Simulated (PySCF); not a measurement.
Magnetic shielding above rings: a mixed set.

Probes without a nucleus sit at each ring's centroid and 1 Å off its mean plane on both sides; NICS is minus the shielding there, NICSzz its component along the normal. Level: GIAO PBE0/pcSseg-1 (PySCF, non-relativistic, gas phase) on the GFN2-xTB geometries, one conformer each. Atom numbers follow the mapped SMILES.

Question: Order these rings by mean NICS(1)zz, lowest (most negative) first (ppm).
A. ring C1–C2–C3–C7–C8–N9 in `[cH:1]1[cH:2][c:3]([CH:4]2[CH2:5][CH2:6]2)[cH:7][cH:8][n:9]1`
B. ring Si3–C4–C5 in `[SiH3:1][O:2][SiH:3]1[CH2:4][CH2:5]1`
C. ring C4–C5–C6–C7–C8–N9 in `[CH2:1]=[CH:2][CH2:3][c:4]1[cH:5][cH:6][cH:7][cH:8][n:9]1`

Answer: C (-28.1), A (-27.0), B (-11.2).

```json
{"SMILES": "C=CCc1ccccn1", "ring": "6-membered ring with N; formal bonds all aromatic", "NICS(0)": "-7.2", "NICS(1)": "-11.1", "NICS(1)zz": "-28.1", "HOMA": "0.99", "rms pucker (Å)": "0.00", "ring atoms with four or more neighbours": "0"}
{"SMILES": "c1cc(C2CC2)ccn1", "ring": "6-membered ring with N; formal bonds all aromatic", "NICS(0)": "-7.1", "NICS(1)": "-10.9", "NICS(1)zz": "-27.0", "HOMA": "0.99", "rms pucker (Å)": "0.00", "ring atoms with four or more neighbours": "0"}
{"SMILES": "[SiH3]O[SiH]1CC1", "ring": "3-membered ring with Si; formal bonds all single", "NICS(0)": "-19.5", "NICS(1)": "-5.9", "NICS(1)zz": "-11.2", "HOMA": "–", "rms pucker (Å)": "0.00", "ring atoms with four or more neighbours": "3"}
```

NICS(0) gives another order. The isotropic NICS(1) gives the same order. HOMA uses Krygowski's 1993 parameters; it is left out where a ring has a four-coordinate atom, a triple bond, no multiple bond or a kind of bond without parameters. NICS(1) and NICS(1)zz are means over the two faces.

Time and hardware: 3 timed runs behind this (PBE0/pcSseg-1 NMR shielding; inputs of 13 to 18 atoms) needed 10 to 74 s of wall time each, on one thread of Arm Neoverse V2 (where recorded). Some hosts were shared with other jobs.
